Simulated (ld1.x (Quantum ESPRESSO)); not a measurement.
## Pseudopotential generation for neptunium: TM semilocal, PBEsol, scalar-relativistic.

Input for ld1.x (Quantum ESPRESSO) 7.5:

```
&input
   title='Np', zed=93., rel=1, dft='PBESOL', iswitch=3,
   config='[Rn] 5f4 6d1 7s2 7p0',
   nld=4, rlderiv=3.95, eminld=-6.0, emaxld=5.0, deld=0.02
 /
 &inputp
   pseudotype=1, tm=.true., lloc=0,
   nlcc=.true., new_core_ps=.true., rcore=1.15,
   file_pseudopw='Np.pp', file_wfcaegen='ae.wfc', file_wfcncgen='nc.wfc'
 /
4
6P  2  1   6.00   0.00  2.65  2.65  0.0
6D  3  2   1.00   0.00  3.65  3.65  0.0
5F  4  3   4.00   0.00  1.10  1.10  0.0
6S  1  0   2.00   0.00  1.35  1.35  0.0
 &test
   configts(1)='5f4 6s2 6p6 6d1 7s2 7p0'
 /
```

Command:

```bash
ld1.x < Np.in > Np.out
```

Output (shortened: banner, matrices, multipoles, cross overlaps and the repeated all-electron block are left out):

```
Program LD1 v.7.5
     --------------------------- All-electron run ----------------------------

     Np
     scalar relativistic calculation

     atomic number is 93.00
     dft =PBESOL   lsd =0 sic =0 latt =0  beta=0.20 tr2=1.0E-14
     Exchange-correlation= PBESOL
                           (   1   4  10   8   0   0   0)
     mesh =1293 r(mesh) = 101.23054 a.u. xmin = -7.00 dx = 0.01250
     1 Ry =  13.60569312 eV, c = 137.03599908

     n l     nl                  e(Ry)          e(Ha)          e(eV)
     1 0     1S 1( 2.00)     -8760.4437     -4380.2218   -119191.9081
     2 0     2S 1( 2.00)     -1644.8468      -822.4234    -22379.2806
     2 1     2P 1( 6.00)     -1360.3937      -680.1968    -18509.0990
     3 0     3S 1( 2.00)      -416.8312      -208.4156     -5671.2777
     3 1     3P 1( 6.00)      -338.1362      -169.0681     -4600.5777
     4 0     4S 1( 2.00)      -106.9574       -53.4787     -1455.2301
     4 1     4P 1( 6.00)       -81.2783       -40.6392     -1105.8482
     3 2     3D 1(10.00)      -271.2564      -135.6282     -3690.6316
     5 0     5S 1( 2.00)       -23.9584       -11.9792      -325.9705
     5 1     5P 1( 6.00)       -15.9693        -7.9846      -217.2730
     4 2     4D 1(10.00)       -55.9153       -27.9577      -760.7670
     6 0     6S 1( 2.00)        -3.6758        -1.8379       -50.0125
     5 2     5D 1(10.00)        -7.6886        -3.8443      -104.6083
     4 3     4F 1(14.00)       -29.1675       -14.5838      -396.8444
     6 1     6P 1( 6.00)        -1.7648        -0.8824       -24.0120
     5 3     5F 1( 4.00)        -0.3153        -0.1577        -4.2899
     6 2     6D 1( 1.00)        -0.1680        -0.0840        -2.2863
     7 0     7S 1( 2.00)        -0.3188        -0.1594        -4.3368
     7 1     7P 1( 0.00)        -0.0817        -0.0408        -1.1113

     final scf error:  4.9E-15 reached in  30 iterations

     Etot =  -57520.701257 Ry,  -28760.350628 Ha, -782609.009521 eV

     Ekin =   68058.471910 Ry,   34029.235955 Ha,  925982.683226 eV
     Encl = -145994.974436 Ry,  -72997.487218 Ha,-1986362.819678 eV
     Eh   =   21364.288737 Ry,   10682.144368 Ha,  290675.956344 eV
     Exc  =    -948.487467 Ry,    -474.243734 Ha,  -12904.829414 eV

     normalization and overlap integrals

     s(1S/1S) =  1.000000  <r> =   0.0134  <r2> =    0.0003  r(max) =   0.0080
     s(2S/2S) =  1.000000  <r> =   0.0563  <r2> =    0.0038  r(max) =   0.0476
     s(2P/2P) =  1.000000  <r> =   0.0527  <r2> =    0.0034  r(max) =   0.0410
     s(3S/3S) =  1.000000  <r> =   0.1454  <r2> =    0.0242  r(max) =   0.1343
     s(3P/3P) =  1.000000  <r> =   0.1500  <r2> =    0.0261  r(max) =   0.1377
     s(4S/4S) =  1.000000  <r> =   0.3146  <r2> =    0.1116  r(max) =   0.2989
     s(4P/4P) =  1.000000  <r> =   0.3395  <r2> =    0.1308  r(max) =   0.3222
     s(3D/3D) =  1.000000  <r> =   0.1365  <r2> =    0.0218  r(max) =   0.1127
     s(5S/5S) =  1.000000  <r> =   0.6524  <r2> =    0.4756  r(max) =   0.6172
     s(5P/5P) =  1.000000  <r> =   0.7354  <r2> =    0.6068  r(max) =   0.6907
     s(4D/4D) =  1.000000  <r> =   0.3521  <r2> =    0.1426  r(max) =   0.3222
     s(6S/6S) =  1.000000  <r> =   1.4352  <r2> =    2.3010  r(max) =   1.3230
     s(5D/5D) =  1.000000  <r> =   0.8616  <r2> =    0.8429  r(max) =   0.7826
     s(4F/4F) =  1.000000  <r> =   0.3474  <r2> =    0.1411  r(max) =   0.2808
     s(6P/6P) =  1.000000  <r> =   1.7810  <r2> =    3.5740  r(max) =   1.5760
     s(5F/5F) =  1.000000  <r> =   1.4115  <r2> =    2.5080  r(max) =   1.0176
     s(6D/6D) =  1.000000  <r> =   3.2369  <r2> =   12.6410  r(max) =   2.3511
     s(7S/7S) =  1.000000  <r> =   3.9788  <r2> =   17.9021  r(max) =   3.4209
     s(7P/7P) =  1.000000  <r> =   6.0062  <r2> =   41.6263  r(max) =   4.8545

     ------------------------ End of All-electron run ------------------------

     --------------------- Generating NC pseudopotential ---------------------

      Generating local pot.: lloc=0, matching radius rcloc =   1.3500

      Computing core charge for nlcc:

       r > 1.15 : true rho core
      Core charge pseudized with two Bessel functions
      Integrated core pseudo-charge :  28.01

      Wfc   6P  rcut= 2.631  Using Troullier-Martins method

      Wfc   6D  rcut= 3.642  Using Troullier-Martins method

      Wfc   5F  rcut= 1.097  Using Troullier-Martins method

     ------------------- End of pseudopotential generation -------------------

     Computing logarithmic derivative in   3.94982

       Warning: n=3, l=1 expected 1 nodes, found 0
       Setting wfc to zero for this iteration
       (This warning will only be printed once per wavefunction)

     Computing logarithmic derivative in   3.94982
     Computing the partial wave expansion
       no projector for channel:   0
     R is outside the sphere for l=    1 j= 0.00
     R is outside the sphere for l=    2 j= 0.00
     R is outside the sphere for l=    3 j= 0.00

     ---------------------- Testing the pseudopotential ----------------------

     Np
     scalar relativistic calculation

     atomic number is 93.00   valence charge is 15.00
     dft =PBESOL   lsd =0 sic =0 latt =0  beta=0.20 tr2=1.0E-14
     mesh =1293 r(mesh) = 101.23054 xmin = -7.00 dx = 0.01250

     n l     nl             e AE (Ry)        e PS (Ry)    De AE-PS (Ry)
     4 3     5F   1( 4.00)       -0.31530       -0.31509       -0.00021
     1 0     6S   1( 2.00)       -3.67585       -3.67589        0.00004
     2 1     6P   1( 6.00)       -1.76485       -1.76485        0.00000
     3 2     6D   1( 1.00)       -0.16804       -0.16804        0.00000
     2 0     7S   1( 2.00)       -0.31875       -0.32501        0.00626  !
     3 1     7P   1( 0.00)       -0.08168       -0.08168        0.00000

     eps = 8.0E-15  iter = 14

     Etot =  -57520.701257 Ry,  -28760.350628 Ha, -782609.009521 eV
     Etotps =  -196.581605 Ry,     -98.290803 Ha,   -2674.628997 eV

     Ekin =      65.931526 Ry,      32.965763 Ha,     897.044105 eV
     Encl =    -242.624583 Ry,    -121.312292 Ha,   -3301.075627 eV
     Ehrt =     105.662454 Ry,      52.831227 Ha,    1437.610928 eV
     Ecxc =     -93.584631 Ry,     -46.792316 Ha,   -1273.283774 eV
     (Ecc =     -73.604537 Ry,     -36.802269 Ha,   -1001.440749 eV)
     Epseu=     -31.966371 Ry,     -15.983185 Ha,    -434.924630 eV

     ---------------------- End of pseudopotential test ----------------------
```

ld1.x takes every shell without a wave as core, so the model core holds the 7s electrons as well and exchange and correlation see them twice. This cancels in the reference configuration, but the file is broken for other ones, and its errors say nothing about a proper core correction.

Generation and configuration tests took about 2.4 s on one core of a shared server CPU.

Transferability test of the new file with ld1.x, input:

```
&input
   title='Np', zed=93., rel=1, dft='PBESOL', iswitch=2,
   config='[Rn] 5f4 6d1 7s2 7p0'
 /
 &test
   file_pseudo='Np.pp', nconf=8,
   configts(1)='5f4 6s2 6p6 6d1 7s2 7p0',
   configts(2)='5f4 6s2 6p6 6d1 7s1 7p0',
   configts(3)='5f4 6s2 6p6 6d1 7s0 7p0',
   configts(4)='5f4 6s2 6p6 6d0 7s0 7p0',
   configts(5)='5f3 6s2 6p6 6d0 7s0 7p0',
   configts(6)='5f3 6s2 6p6 6d1 7s2 7p0',
   configts(7)='5f4 6s2 6p6 6d1.5 7s1.5 7p0',
   configts(8)='5f4 6s2 6p6 6d2 7s0 7p0'
 /
```

```bash
ld1.x < Np.test.in > Np.test.out
```

Pseudopotential blocks of its output, shortened (energy terms left out; the distinct warnings before each block abridged to one line each):

```
     Warning: n=3, l=1 expected 1 nodes, found 0
     ---------------------- Testing the pseudopotential ----------------------

     n l     nl             e AE (Ry)        e PS (Ry)    De AE-PS (Ry)
     4 3     5F   1( 4.00)       -0.31530       -0.31509       -0.00021
     1 0     6S   1( 2.00)       -3.67585       -3.67589        0.00004
     2 1     6P   1( 6.00)       -1.76485       -1.76485        0.00000
     3 2     6D   1( 1.00)       -0.16804       -0.16804        0.00000
     2 0     7S   1( 2.00)       -0.31875       -0.32501        0.00626  !
     3 1     7P   1( 0.00)       -0.08168       -0.08168        0.00000

     eps = 6.9E-15  iter = 21

     Etot =  -57520.701257 Ry,  -28760.350628 Ha, -782609.009521 eV
     Etotps =  -196.581608 Ry,     -98.290804 Ha,   -2674.629031 eV

     ---------------------- End of pseudopotential test ----------------------

          ---------------------- Testing the pseudopotential ----------------------

     n l     nl             e AE (Ry)        e PS (Ry)    De AE-PS (Ry)
     4 3     5F   1( 4.00)       -0.76828       -0.78259        0.01431  !
     1 0     6S   1( 2.00)       -4.13134       -4.14524        0.01389  !
     2 1     6P   1( 6.00)       -2.21988       -2.23258        0.01270  !
     3 2     6D   1( 1.00)       -0.58276       -0.59897        0.01621  !
     2 0     7S   1( 1.00)       -0.69663       -0.72625        0.02962  !
     3 1     7P   1( 0.00)       -0.39237       -0.39237        0.00000

     eps = 7.3E-15  iter = 16

     Etot =  -57520.197390 Ry,  -28760.098695 Ha, -782602.154068 eV
     Etotps =  -196.060369 Ry,     -98.030184 Ha,   -2667.537209 eV
     dEtot_ae =       0.503866 Ry
     dEtot_ps =       0.521239 Ry,   Delta E=      -0.017373 Ry

     ---------------------- End of pseudopotential test ----------------------

          ---------------------- Testing the pseudopotential ----------------------

     n l     nl             e AE (Ry)        e PS (Ry)    De AE-PS (Ry)
     4 3     5F   1( 4.00)       -1.28828       -1.31657        0.02829  !
     1 0     6S   1( 2.00)       -4.65570       -4.68211        0.02641  !
     2 1     6P   1( 6.00)       -2.74043       -2.76494        0.02451  !
     3 2     6D   1( 1.00)       -1.05031       -1.08561        0.03530  !
     2 0     7S   1( 0.00)       -1.10798       -0.33239       -0.77559  !
     3 1     7P   1( 0.00)       -0.74003       -0.74003        0.00000

     eps = 3.1E-15  iter = 12

     Etot =  -57519.298051 Ry,  -28759.649025 Ha, -782589.917928 eV
     Etotps =  -195.115088 Ry,     -97.557544 Ha,   -2654.676017 eV
     dEtot_ae =       1.403206 Ry
     dEtot_ps =       1.466519 Ry,   Delta E=      -0.063313 Ry

     ---------------------- End of pseudopotential test ----------------------

          ---------------------- Testing the pseudopotential ----------------------

     n l     nl             e AE (Ry)        e PS (Ry)    De AE-PS (Ry)
     4 3     5F   1( 4.00)       -1.99199       -2.01364        0.02165  !
     1 0     6S   1( 2.00)       -5.36849       -5.39047        0.02198  !
     2 1     6P   1( 6.00)       -3.43249       -3.45535        0.02286  !
     3 2     6D   1( 0.00)       -1.65328       -1.69427        0.04099  !
     2 0     7S   1( 0.00)       -1.62243       -1.70194        0.07951  !
     3 1     7P   1( 0.00)       -1.17354       -1.17354        0.00000

     eps = 7.9E-16  iter = 14

     Etot =  -57517.951817 Ry,  -28758.975908 Ha, -782571.601482 eV
     Etotps =  -193.730170 Ry,     -96.865085 Ha,   -2635.833243 eV
     dEtot_ae =       2.749440 Ry
     dEtot_ps =       2.851438 Ry,   Delta E=      -0.101998 Ry

     ---------------------- End of pseudopotential test ----------------------

          ---------------------- Testing the pseudopotential ----------------------

     n l     nl             e AE (Ry)        e PS (Ry)    De AE-PS (Ry)
     4 3     5F   1( 3.00)       -3.05224       -3.06212        0.00987  !
     1 0     6S   1( 2.00)       -6.39892       -6.40587        0.00695  !
     2 1     6P   1( 6.00)       -4.37963       -4.39856        0.01892  !
     3 2     6D   1( 0.00)       -2.43431       -2.46449        0.03018  !
     2 0     7S   1( 0.00)       -2.26286       -2.34978        0.08692  !
     3 1     7P   1( 0.00)       -1.72047       -0.51614       -1.20433  !

     eps = 4.7E-16  iter = 12

     Etot =  -57515.435098 Ry,  -28757.717549 Ha, -782537.359776 eV
     Etotps =  -191.200962 Ry,     -95.600481 Ha,   -2601.421616 eV
     dEtot_ae =       5.266159 Ry
     dEtot_ps =       5.380646 Ry,   Delta E=      -0.114487 Ry

     ---------------------- End of pseudopotential test ----------------------

          ---------------------- Testing the pseudopotential ----------------------

     n l     nl             e AE (Ry)        e PS (Ry)    De AE-PS (Ry)
     4 3     5F   1( 3.00)       -1.12320       -1.12236       -0.00085
     1 0     6S   1( 2.00)       -4.46415       -4.45922       -0.00493
     2 1     6P   1( 6.00)       -2.48745       -2.49051        0.00306
     3 2     6D   1( 1.00)       -0.72823       -0.72861        0.00038
     2 0     7S   1( 2.00)       -0.78784       -0.80642        0.01858  !
     3 1     7P   1( 0.00)       -0.44395       -0.44395        0.00000

     eps = 8.0E-15  iter = 15

     Etot =  -57519.993772 Ry,  -28759.996886 Ha, -782599.383701 eV
     Etotps =  -195.877536 Ry,     -97.938768 Ha,   -2665.049646 eV
     dEtot_ae =       0.707485 Ry
     dEtot_ps =       0.704072 Ry,   Delta E=       0.003413 Ry

     ---------------------- End of pseudopotential test ----------------------

          ---------------------- Testing the pseudopotential ----------------------

     n l     nl             e AE (Ry)        e PS (Ry)    De AE-PS (Ry)
     4 3     5F   1( 4.00)       -0.28403       -0.28767        0.00364
     1 0     6S   1( 2.00)       -3.64254       -3.64544        0.00290
     2 1     6P   1( 6.00)       -1.73443       -1.73670        0.00227
     3 2     6D   1( 1.50)       -0.15036       -0.15212        0.00176
     2 0     7S   1( 1.50)       -0.30643       -0.31490        0.00847  !
     3 1     7P   1( 0.00)       -0.07706       -0.07706        0.00000

     eps = 4.0E-15  iter = 18

     Etot =  -57520.624608 Ry,  -28760.312304 Ha, -782607.966659 eV
     Etotps =  -196.501632 Ry,     -98.250816 Ha,   -2673.540899 eV
     dEtot_ae =       0.076649 Ry
     dEtot_ps =       0.079976 Ry,   Delta E=      -0.003327 Ry

     ---------------------- End of pseudopotential test ----------------------

          ---------------------- Testing the pseudopotential ----------------------

     n l     nl             e AE (Ry)        e PS (Ry)    De AE-PS (Ry)
     4 3     5F   1( 4.00)       -0.67836       -0.70650        0.02815  !
     1 0     6S   1( 2.00)       -4.03685       -4.06224        0.02539  !
     2 1     6P   1( 6.00)       -2.13302       -2.15551        0.02249  !
     3 2     6D   1( 2.00)       -0.52273       -0.54834        0.02560  !
     2 0     7S   1( 0.00)       -0.65022       -0.19506       -0.45515  !
     3 1     7P   1( 0.00)       -0.36151       -0.36151        0.00000

     eps = 8.3E-15  iter = 17

     Etot =  -57520.076724 Ry,  -28760.038362 Ha, -782600.512314 eV
     Etotps =  -195.925025 Ry,     -97.962512 Ha,   -2665.695763 eV
     dEtot_ae =       0.624533 Ry
     dEtot_ps =       0.656583 Ry,   Delta E=      -0.032050 Ry

     ---------------------- End of pseudopotential test ----------------------
```
